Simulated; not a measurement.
Problem. Excited configurations of the astatine ion At+: one electron is placed in a higher orbital outside [Hg] 6p3. The ground configuration is [Hg] 6p4. Calculated with a radial shooting solver on a logarithmic mesh with Libxc functionals: Dirac Kohn-Sham, LDA (Slater exchange, Perdew-Wang correlation), spin-unpolarised, spherical densities, point nucleus; open shells are shared between the two j in proportion to 2j + 1. Excitation = E - E(ground); binding = E(ion) - E, where the ion is the core of charge +2; n* = 2/sqrt(2 binding) in atomic units, and the quantum defect is n - n*. Eigenvalue and <r> are those of j = l + 1/2.

| outer orbital | excitation (eV) | binding (eV) | n* | quantum defect | eigenvalue (eV) | <r> (bohr) |
|---|---|---|---|---|---|---|
| 6d | 11.579 | 7.617 | 2.673 | 3.327 | -5.064 | 4.304 |
| 6f | 16.383 | 2.813 | 4.398 | 1.602 | -2.017 | 11.82 |
| 7s | 9.978 | 9.219 | 2.430 | 4.570 | -7.113 | 4.727 |
| 7p | 12.585 | 6.611 | 2.869 | 4.131 | -4.882 | 6.216 |
| 7d | 15.175 | 4.022 | 3.679 | 3.321 | -3.045 | 9.269 |
| 7f | 17.219 | 1.978 | 5.245 | 1.755 | -1.521 | 18.52 |

Estimate the row for 5f.

Solution. excitation (eV) 15.261; binding (eV) 3.936; n* 3.718; quantum defect 1.282; eigenvalue (eV) -2.506; <r> (bohr) 6.919. The Delta-SCF ionisation energy is 19.197 eV (NIST Atomic Spectra Database: 17.88 eV, semi-empirical). Self-interaction in the functional shifts the binding energies and quantum defects, so they are the method's values and not measured ones. Spin polarisation and multiplet splitting are left out, so open shells lie too high by an amount that depends on their filling. Sharing an open shell by 2j + 1 raises it above the true ground level by a part of the spin-orbit splitting, which enters the differences from NIST.

Beside tabulated values, note that spin-unpolarised runs miss the spin-polarisation part of the exchange energy of open shells.

Timing: 9 timed runs behind this took 0.24 to 0.3 s of wall time each (median 0.27 s), on one thread (processor not recorded).
